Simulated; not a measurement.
The same redistribution along the group C, Si, Ge, Sn.

Gas-phase electronic energies from the program, PBE0-D4/def2-TZVP geometries. CBS: MP2 limit from def2 TZ/QZ plus the TZ coupled-cluster correction, frozen cores. Functionals use def2-TZVPP. B3LYP here is the variant with VWN-RPA as its local correlation; programs differ in this. def2 core potentials past Kr. For Ge, Sn, Zr outer-core shells are correlated without core-valence functions, which leaves a few kJ/mol of doubt a bond. Scalar relativity is left out up to krypton. One conformer a species, not always the lowest.

```
                                                                                                   reaction  B3LYP-D4 (kJ/mol)  CCSD(T)/def2-SVP (kJ/mol)  r2SCAN-D4 (kJ/mol)  CCSD(T)/CBS(def2) (kJ/mol)
                        `FC(F)(F)S` + `[OH][Zr]([OH])([OH])[SH]` → `OC(F)(F)F` + `[OH][Zr]([OH])([SH])[SH]`                 -8                        -28                 -16                         -10
                  `F[Si](F)(F)S` + `[OH][Zr]([OH])([OH])[SH]` → `O[Si](F)(F)F` + `[OH][Zr]([OH])([SH])[SH]`                -28                        -19                 -32                         -33
`[F][Ge]([F])([F])[SH]` + `[OH][Zr]([OH])([OH])[SH]` → `[OH][Ge]([F])([F])[F]` + `[OH][Zr]([OH])([SH])[SH]`                 44                         41                  38                          37
`[F][Sn]([F])([F])[SH]` + `[OH][Zr]([OH])([OH])[SH]` → `[OH][Sn]([F])([F])[F]` + `[OH][Zr]([OH])([SH])[SH]`                 80                         87                  74                          73
```

Largest T1 diagnostic: 0.017, for `[OH][Zr]([OH])([SH])[SH]`.

Wall-clock times of runs on species here (6 to 9 atoms): PBE0-D4/def2-TZVPP single point (10 runs), 1.4 to 3.7 s each; r2SCAN-D4/def2-TZVPP single point (10 runs), 2 to 6 s each; PBE0-D4/def2-TZVP relaxation (10 runs), 13 s to 2.1 min each; CCSD(T)/def2-TZVPP single point (10 runs), 21 s to 4.5 min each. They ran on 2 to 4 threads of various Arm Neoverse and Intel Xeon processors (where recorded). Some hosts were shared, so the times are rough. The program was a development build.
